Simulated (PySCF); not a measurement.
Here is a job for PySCF.
```python
from pyscf import gto, scf

mol = gto.M(
    atom='''
C    -1.45006822   -1.07167082   -0.63158736
C    -0.25920185   -0.56808578   -0.50436756
C     0.13180099    0.47529935    0.45030056
C     1.36582743    0.95156397    0.53475037
H    -2.41592108   -0.96137587   -0.19544851
H     0.55153888   -0.91673113   -1.13669287
H    -0.65429776    0.84357236    1.09483111
H     2.15903411    0.59378581   -0.10123445
H     1.62949575    1.71810851    1.24396860
''',
    basis='6-31g*',
    spin=1,
    verbose=4,
)

mf = scf.UHF(mol)
mf = mf.density_fit(auxbasis='def2-universal-jkfit')
mf.kernel()
```

Q: Give the total energy at the level DF-HF/6-31G* run with PySCF.

A: -154.279729 Ha

Q: Predict the Mulliken (on the basis functions themselves) charges in atom order from DF-HF/6-31G*.

A: C1 -0.21, C2 -0.20, C3 -0.14, C4 -0.40, H5 0.20, H6 0.19, H7 0.19, H8 0.18, H9 0.18

Q: What is the computed HOMO energy (DF-HF/6-31G*)?

A: -9.43 eV

Q: What is the computed nuclear repulsion energy (DF-HF/6-31G*)?

A: 97.4330 Eh

Q: Give the <S^2> at the level DF-HF/6-31G*.

A: 1.245

These values belong to the state on which the SCF converged, which isn't shown to be the lowest.
